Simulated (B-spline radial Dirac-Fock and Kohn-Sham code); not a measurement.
**Ionisation of each subshell: Hs⁶⁸⁺**

System: Hs⁶⁸⁺, [Kr] 4d4 (predicted ground configuration); nuclear rms radius 5.9666 fm (A = 269).

The computed values come from a radial finite-basis atomic code: relaxed Dirac-Fock hole states (ΔSCF) with Breit and QED corrections and a finite nucleus. No correlation. Energies are counted from the vacuum level.

All terms are in eV, carry their sign (relaxation lowers the binding energy) and add up to the binding energy; ⟨r⟩ is the mean radius of the orbital in the initial state.

| subshell | −ε (Koopmans) | relaxation | Breit | QED | binding energy | ⟨r⟩ (bohr) |
| --- | --- | --- | --- | --- | --- | --- |
| K (1s) | 178751.4 | -80.27 | -861.52 | -460.90 | 177348.7 | 0.011 |
| L1 (2s) | 39296.9 | -31.71 | -120.06 | -85.74 | 39059.3 | 0.043 |
| L2 (2p1/2) | 38261.4 | -38.77 | -197.60 | -15.36 | 38009.7 | 0.034 |
| L3 (2p3/2) | 29411.1 | -28.87 | -90.08 | -12.77 | 29279.4 | 0.046 |
| M1 (3s) | 13494.1 | -8.34 | -27.66 | -20.13 | 13437.9 | 0.113 |
| M2 (3p1/2) | 13022.7 | -9.74 | -44.50 | -4.23 | 12964.2 | 0.104 |
| M3 (3p3/2) | 10824.0 | -6.90 | -19.79 | -3.96 | 10793.4 | 0.126 |
| M4 (3d3/2) | 10122.0 | -9.34 | -18.55 | 1.06 | 10095.2 | 0.107 |
| M5 (3d5/2) | 9727.8 | -8.34 | -12.71 | 0.19 | 9706.9 | 0.113 |
| N1 (4s) | 6309.2 | -1.32 | -9.27 | -6.63 | 6291.9 | 0.228 |
| N2 (4p1/2) | 6082.1 | -1.54 | -14.42 | -1.34 | 6064.8 | 0.223 |
| N3 (4p3/2) | 5341.4 | -1.08 | -6.29 | -1.36 | 5332.6 | 0.254 |
| N4,5 (4d) | 4949.2 | -1.18 | -4.52 | 0.13 | 4943.6 | 0.249 |

For the deepest level, K (1s), the Breit terms make up -0.486 % of the binding energy, QED -0.260 % and orbital relaxation -0.045 %.

Spin-orbit splittings: 2p 8730.3 eV, 3p 2170.8 eV, 3d 388.2 eV, 4p 732.1 eV.

Going to the tabulated ground configuration of the next ion removes an electron from N4,5 (4d), computed at 4943.6 eV. NIST lists 5020 ± 50 eV as the ionisation energy of this species (theoretical), +76.42 eV from the computed value. Where a p, d or f shell is open in either ion the computed value averages over both j values and all terms, while the table refers to the lowest levels; that difference holds spin-orbit splitting (largest in heavy or highly charged ions), term energies where several electrons share open shells, and correlation, and it can reach 10 % or more.
